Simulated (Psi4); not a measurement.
Psi4 was given this input:
```
memory 2 GB

molecule mol {
0 1
N    -0.000000   -0.000000   -0.994361
P     0.000000    0.000000    0.464035
}

set {
  basis def2-sv(p)
  reference rks
}

energy('pbe')
print_variables()
```

What is the computed total energy (PBE/def2-SV(P) (Psi4 1.11))?

-395.6931 Eh

What is the computed number of basis functions (PBE/def2-SV(P))?

32
